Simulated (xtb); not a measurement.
xtb input (GFN-FF):

```bash
xtb mol.xyz --gfnff --opt tight --chrg 0 --uhf 0
```
mol.xyz:
```
8

N     -1.70443359    -0.33046472     0.12650692
Al     0.02163860     0.00452496    -0.00158888
O      1.06816086    -1.32042520    -0.15892934
O      0.67970880     1.57056193     0.02457093
H     -2.09460996    -1.25916895     0.11098685
H     -2.43302036     0.35682395     0.22378646
H      2.01785959    -1.22424171    -0.23400397
H      0.17654673     2.37992135     0.10920499
```

Output:

```
           -------------------------------------------------
          |                Calculation Setup                |
           -------------------------------------------------

          ==================== Thresholds ====================
          CN  :   150.00000
          rep :   500.00000
          disp:  2500.00000
          HB1 :   250.00000
          HB2 :   450.00000

          Pauling EN used:
          Z : 1  EN :  2.20
          Z : 7  EN :  3.04
          Z : 8  EN :  3.44
          Z :13  EN :  1.61
          electric field strengths (au): 0.000

           -------------------------------------------------
          |           Force Field Initialization            |
           -------------------------------------------------

          distances ...
          ----------------------------------------
          generating topology and atomic info file ...
          pair mat ...
          computing topology distances matrix with Floyd-Warshall algo ...
          making topology EEQ charges ...
          #fragments for EEQ constrain: 1
          ----------------------------------------
          generating topology and atomic info file ...
          pair mat ...
          computing topology distances matrix with Floyd-Warshall algo ...
          making topology EEQ charges ...
          #fragments for EEQ constrain: 1
          rings ...
          # BATM   26
          # H in HB   4
          doing iterative Hueckel for 3 subsystem(s) ...

  atom   neighbors  erfCN metchar sp-hybrid imet pi  qest     coordinates
    1  N       3    2.79   0.00         2    0    0  -0.313   -3.220913   -0.624488    0.239063
    2  Al      3    2.80   0.04         2    1    0   0.357    0.040891    0.008551   -0.003003
    3  O       2    1.92   0.00         3    0    0  -0.428    2.018531   -2.495242   -0.300333
    4  O       2    1.92   0.00         3    0    0  -0.428    1.284463    2.967932    0.046432
    5  H       1    0.98   0.00         0    0    0   0.158   -3.958239   -2.379484    0.209735
    6  H       1    0.98   0.00         0    0    0   0.158   -4.597742    0.674300    0.422895
    7  H       1    0.98   0.01         0    0    0   0.248    3.813202   -2.313482   -0.442203
    8  H       1    0.98   0.01         0    0    0   0.248    0.333625    4.497400    0.206368

          #atoms :   8
          #bonds :   7
          #angl  :   8
          #tors  :   9
          #nmol  :   1
          #optfrag :   1
           -------------------------------------------------
          |                   G F N - F F                   |
          |          A general generic force-field          |
          |                  Version 1.0.3                  |
[...]
 optimization log               ...        0 min,  0.000 sec ( 14.984%)
 hessian update                 ...        0 min,  0.000 sec (  1.448%)
 rational function              ...        0 min,  0.000 sec ( 20.712%)

================
 final structure:
================
8
 xtb: 6.7.1
N           -1.77918229865744       -0.35755432510561        0.13139811384036
Al           0.02804640015114        0.00872574080499       -0.00191022673027
O            1.13052397180555       -1.33642091930438       -0.16502258247256
O            0.53208069186203        1.67992324234325        0.04272297538547
H           -2.05396202477962       -1.32041073056968        0.10436567642733
H           -2.45987976134644        0.37327509451448        0.22690935419843
H            2.09016982564943       -1.47823776902178       -0.25334584401173
H            0.24405386531536        2.60823127633873        0.11541649336297

 Bond Distances (Angstroems)
 ---------------------------
N1-Al2=1.8488        N1-H5=1.0017         N1-H6=1.0033         Al2-N1=1.8488        Al2-O3=1.7468        Al2-O4=1.7461
O3-Al2=1.7468        O3-H7=0.9741         O4-Al2=1.7461        O4-H8=0.9747         H5-N1=1.0017         H6-N1=1.0033
H7-O3=0.9741         H8-O4=0.9747
 N  H  Rav=1.0025 sigma=0.0008  Rmin=1.0017  Rmax=1.0033     2
 O  H  Rav=0.9744 sigma=0.0003  Rmin=0.9741  Rmax=0.9747     2
 Al N  Rav=1.8488 sigma=0.0000  Rmin=1.8488  Rmax=1.8488     1
 Al O  Rav=1.7465 sigma=0.0004  Rmin=1.7461  Rmax=1.7468     2

 selected bond angles (degree)
 --------------------
H5-N1-Al2=117.17               H6-N1-Al2=121.72               H6-N1-H5=121.11                O3-Al2-N1=118.11
O4-Al2-N1=118.03               O4-Al2-O3=123.86               H7-O3-Al2=137.93               H8-O4-Al2=145.91

 selected dihedral angles (degree)
 ---------------------------------
O3-Al2-N1-H5=  0.00           O3-Al2-N1-H6=180.00           O4-Al2-N1-H5=180.00           O4-Al2-N1-H6=  0.00
H7-O3-Al2-N1=180.00           H7-O3-Al2-O4=  0.00           H8-O4-Al2-N1=  0.00           H8-O4-Al2-O3=180.00
           -------------------------------------------------
          |                Final Singlepoint                |
           -------------------------------------------------
         :::::::::::::::::::::::::::::::::::::::::::::::::::::
         ::                     SUMMARY                     ::
         :::::::::::::::::::::::::::::::::::::::::::::::::::::
         :: total energy              -1.025232383305 Eh    ::
         :: gradient norm              0.000203762677 Eh/a0 ::
         ::.................................................::
         :: bond energy               -0.922349690052 Eh    ::
         :: angle energy               0.001492143616 Eh    ::
         :: torsion energy             0.001723191620 Eh    ::
         :: repulsion energy           0.060388852554 Eh    ::
         :: electrostat energy        -0.164427344935 Eh    ::
         :: dispersion energy         -0.002070373091 Eh    ::
         :: HB energy                 -0.000000002377 Eh    ::
         :: XB energy                  0.000000000000 Eh    ::
         :: bonded atm energy          0.000010839360 Eh    ::
         :: external energy            0.000000000000 Eh    ::
         :: add. restraining           0.000000000000 Eh    ::
         :: total charge               0.000000000000 e     ::
         :::::::::::::::::::::::::::::::::::::::::::::::::::::

           -------------------------------------------------
          |                Property Printout                |
           -------------------------------------------------

molecular dipole:
                 x           y           z       tot (Debye)
 q only:       -0.398       0.215       0.045       1.154
           -------------------------------------------------
          |                Geometry Summary                 |
           -------------------------------------------------

      molecular mass/u    :       77.0188146
   center of mass at/Å    :        0.0031163       0.0117818       0.0003515
  moments of inertia/u·Å² :        0.8350320E+02   0.8796335E+02   0.1714666E+03
rotational constants/cm⁻¹ :        0.2018801E+00   0.1916438E+00   0.9831440E-01

 * 7 selected distances

     #   Z          #   Z                                           value/Å
     1   7 N        2  13 Al                                      1.8487857 (max)
     2  13 Al       3   8 O                                       1.7468493
     2  13 Al       4   8 O                                       1.7461227
     1   7 N        5   1 H                                       1.0016623
     1   7 N        6   1 H                                       1.0032862
     3   8 O        7   1 H                                       0.9740808 (min)
     4   8 O        8   1 H                                       0.9746793

 * 4 distinct bonds (by element types)

   Z      Z             #   av. dist./Å        max./Å        min./Å
Note: The following floating-point exceptions are signalling: IEEE_UNDERFLOW_FLAG IEEE_DENORMAL
normal termination of xtb
   1 H    7 N           2     1.0024742     1.0032862     1.0016623
   1 H    8 O           2     0.9743800     0.9746793     0.9740808
   7 N   13 Al          1     1.8487857     1.8487857     1.8487857
   8 O   13 Al          2     1.7464860     1.7468493     1.7461227

optimized geometry written to: xtbopt.xyz

           -------------------------------------------------
          | TOTAL ENERGY               -1.025232383305 Eh   |
          | GRADIENT NORM               0.000203762677 Eh/α |
           -------------------------------------------------
########################################################################
[WARNING] Runtime exception occurred
-1- gfnff_setup: Could not read topology file.
########################################################################

------------------------------------------------------------------------
------------------------------------------------------------------------
 total:
 SCF:
 ANC optimizer:
```
